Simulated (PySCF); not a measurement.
From one molecule to another.

First species: butyl vinyl ether, C6H12O.
SMILES: `CCCCOC=C`

Second species: C6H12O.
Cartesian coordinates in Å at the PBE0-D3(BJ)/def2-SVP level; atoms count from 1:
```
atom  x, y, z in Å
C1     2.6869   -0.5552    0.0471
O2     1.5980    0.1735    0.5165
C3     0.5742    0.3466   -0.4326
C4    -0.2044   -0.9574   -0.7254
C5    -1.6818   -0.5728   -0.6614
C6    -1.7116    0.4895    0.4340
C7    -0.4684    1.3266    0.1330
H8     3.4497   -0.5700    0.8385
H9     3.1303   -0.0960   -0.8598
H10    2.4273   -1.6032   -0.2004
H11    1.0211    0.7492   -1.3645
H12    0.0826   -1.4410   -1.6709
H13    0.0268   -1.6608    0.0919
H14   -2.3419   -1.4314   -0.4649
H15   -2.0047   -0.1302   -1.6198
H16   -2.6401    1.0797    0.4502
H17   -1.6130    0.0067    1.4208
H18   -0.0506    1.8409    1.0097
H19   -0.7037    2.0949   -0.6200
```

Levels: B3LYP/def2-SVPD for HOMO energy, LUMO energy, HOMO–LUMO gap and static isotropic polarisability; TDDFT B3LYP/def2-SVPD for lowest singlet excitation; TDA B3LYP/def2-SVPD for lowest triplet excitation (Tamm–Dancoff); ΔSCF B3LYP/def2-SVPD for vertical ionisation energy. Geometries: PBE0-D3(BJ)/def2-SVP. Each structure is a single optimised conformer of the isolated species, non-relativistic unless stated. Electronic properties by PySCF.

The conformers computed, where there is a choice (atom-mapped SMILES and torsion angles):
- `[CH2:1]=[CH:2][O:3][CH2:4][CH2:5][CH2:6][CH3:7]`: C1–C2–O3–C4 0°, C2–O3–C4–C5 -179°, O3–C4–C5–C6 180°, C4–C5–C6–C7 180°

The conformers of `COC1CCCC1` aren't listed.

| property | column X | column Y |
| --- | --- | --- |
| HOMO energy | -6.47 eV | -7.01 eV |
| LUMO energy | 0.44 eV | 0.45 eV |
| HOMO–LUMO gap | 6.91 eV | 7.46 eV |
| lowest singlet excitation | 6.15 eV | 6.59 eV |
| lowest triplet excitation (Tamm–Dancoff) | 4.44 eV | 6.48 eV |
| static isotropic polarisability | 81.6 au | 76.1 au |
| vertical ionisation energy | 8.87 eV | 9.30 eV |

Which column belongs to which species?

Column X is the first species and column Y the second. The first has 19 atoms and 56 electrons, the second 19 and 56.

How does each property change from the first species to the second?

HOMO energy -0.54 eV; LUMO energy +0.01 eV; HOMO–LUMO gap +0.55 eV; lowest singlet excitation +0.44 eV; lowest triplet excitation (Tamm–Dancoff) +2.04 eV; static isotropic polarisability -5.5 au; vertical ionisation energy +0.43 eV.

On the first: S1 lies 0.76 eV below the HOMO–LUMO gap; its leading configuration is HOMO→LUMO, weight 0.75. The polarisability is 12.09 Å³ as a volume (1 au = 0.148185 Å³), or 1.46 au for each of the 56 electrons.

On the second: The ΔSCF ionisation energy exceeds −ε(HOMO) by 2.29 eV with B3LYP. The vertical singlet–triplet gap S1 − T1 is 0.11 eV (TDDFT singlet less Tamm–Dancoff triplet; S1: HOMO→LUMO, weight 0.94; T1: HOMO→LUMO, weight 0.90).

Timing: of two timed runs behind this (TDDFT B3LYP/def2-SVPD; inputs of 19 atoms), the shorter took 87 s of wall time and the longer 99 s, on one thread (processor not recorded).
